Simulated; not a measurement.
What each rung costs, and what it gives

The pair of Cl⁻ (SMILES [Cl-], atom 1) and C$_{2}$H$_{6}$O (SMILES COC, atoms 2–10), both closed shells, in one local arrangement (a lower one may exist), relaxed at PBE0-D4/def2-TZVPD:

Cl1  (1.381, 1.413, -2.419)
C2  (-0.282, -1.138, -0.338)
O3  (-0.937, -0.276, 0.563)
C4  (-0.115, 0.817, 0.900)
H5  (0.118, -0.588, -1.200)
H6  (-1.013, -1.882, -0.667)
H7  (0.553, -1.661, 0.156)
H8  (0.281, 1.311, 0.003)
H9  (-0.723, 1.513, 1.484)
H10  (0.737, 0.490, 1.518)
(Å)

Interaction energies are counterpoise-corrected; the time is that of the whole pair.

Basis: as named in each row; cores frozen in the correlated methods. B3LYP uses VWN-RPA correlation. Extrapolation: Hartree–Fock as exp(−7.88 √X), correlation as X^−2.97.

Times are rough, for one single point on 4 threads of a shared host (Arm Neoverse V1).

The estimate by CCSD(T) at an estimated basis limit (MP2 extrapolated from triple and quadruple zeta, plus CCSD(T) − MP2 in triple zeta) is -0.362 eV.

```tsv
method	basis	time (s)	interaction energy (eV)	method less estimate
HF	STO-3G	under 1	-0.208	0.154
PBE-D4	STO-3G	under 1	-0.386	-0.024
SPW92	def2-SVP	under 1	-0.566	-0.204
B3LYP-D4	6-31G	under 1	-0.420	-0.058
PBE-D4	def2-SVP	under 1	-0.460	-0.098
PBE0-D4	def2-SVP	under 1	-0.450	-0.088
PBE-D4	def2-TZVPPD	2	-0.387	-0.025
revPBE-D4	def2-TZVPPD	2	-0.388	-0.026
CCSD(T)	def2-SVP	2	-0.294	0.068
BLYP-D4	def2-TZVPPD	2	-0.363	-0.001
wB97M-V	def2-SVP	3	-0.409	-0.047
B3LYP-D4	def2-TZVPPD	3	-0.368	-0.006
HSE06-D4	def2-TZVPPD	3	-0.380	-0.018
PBE0-D4	def2-TZVPPD	3	-0.381	-0.019
r2SCAN-D4	def2-TZVPPD	4	-0.359	0.003
B2PLYP	def2-TZVPPD	6	-0.305	0.057
wB97X-V	def2-TZVPPD	8	-0.355	0.007
wB97M-V	def2-TZVPPD	8	-0.357	0.005
B97M-V	def2-TZVPPD	9	-0.352	0.010
MP2	def2-QZVPPD	24	-0.353	0.009
CCSD(T)	def2-TZVPPD	170	-0.332	0.030
```

No T1 diagnostic of these runs exceeds 0.011.
